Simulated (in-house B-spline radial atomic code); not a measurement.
Orbital energies and mean radii along the 50-electron series, configuration [Kr] 4d10 4f4. The effective charge is n√(-2ε), a non-relativistic measure. Computed with a radial B-spline atomic code at the basis-set limit: Dirac-Hartree-Fock, average of the configuration, finite nuclei.

For ions that NIST doesn't list, the configuration is carried over from the isoelectronic series.

| ion | Z | energy of 4f5/2 (Eh) | mean radius of 4f5/2 (bohr) | energy of 4p3/2 (Eh) | mean radius of 4p3/2 (bohr) | effective charge of 4f5/2 |
| --- | --- | --- | --- | --- | --- | --- |
| Rg61+ | 111 | -144.51 | 0.22594 | -178.29 | 0.25404 | 68.003 |
| Cn62+ | 112 | -148.91 | 0.22294 | -183.33 | 0.25087 | 69.03 |
| Fl64+ | 114 | -157.89 | 0.21716 | -193.64 | 0.24476 | 71.082 |
| Mc65+ | 115 | ? | ? | ? | ? | ? |
| Lv66+ | 116 | -167.14 | 0.21167 | -204.25 | 0.2389 | 73.132 |
| Ts67+ | 117 | ? | ? | ? | ? | ? |
| Og68+ | 118 | -176.63 | 0.20645 | -215.15 | 0.23329 | 75.182 |

Fill in the row of Mc65+.

energy of 4f5/2 (Eh): -162.48; mean radius of 4f5/2 (bohr): 0.21438; energy of 4p3/2 (Eh): -198.91; mean radius of 4p3/2 (bohr): 0.2418; effective charge of 4f5/2: 72.107.

Fill in the row of Ts67+.

energy of 4f5/2 (Eh): -171.85; mean radius of 4f5/2 (bohr): 0.20903; energy of 4p3/2 (Eh): -209.66; mean radius of 4p3/2 (bohr): 0.23607; effective charge of 4f5/2: 74.157.

How does the screening of 4f5/2 change?

Z less the effective charge goes from 43.00 at Z = 111 to 42.82 at Z = 118.

Run times: 7 timed runs behind this took 0.7 to 1.4 s of wall time each (median 0.9 s), on one thread (processor not recorded).
